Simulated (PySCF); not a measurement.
**Finite-field polarisability of Al⁺ (aluminium, charge +1)**

[Ne] 3s2, closed-shell 1S. Computed with PySCF 2.14 in dyall-acv3z (19s12p6d4f, 113 functions), with the spin-free X2C one-electron Hamiltonian (Gaussian nucleus). Frozen: [Ne]. Energy changes in a uniform field (μhartree):

```tsv
axis	F (au)	HF	MP2	CCSD	CCSD(T)
x	0.0028	-102.881	-99.157	-97.643	-97.643
x	0.0056	-411.615	-396.714	-390.657	-390.657
```

Derive α along x at CCSD(T) from the two fields.

With ΔE = −αF²/2 − γF⁴/24, α = −(16 ΔE(F) − ΔE(2F))/(6F²) = 24.91 bohr³.

And the mean polarisability at each level?

HF 26.24, MP2 25.29, CCSD 24.91, CCSD(T) 24.91 bohr³.
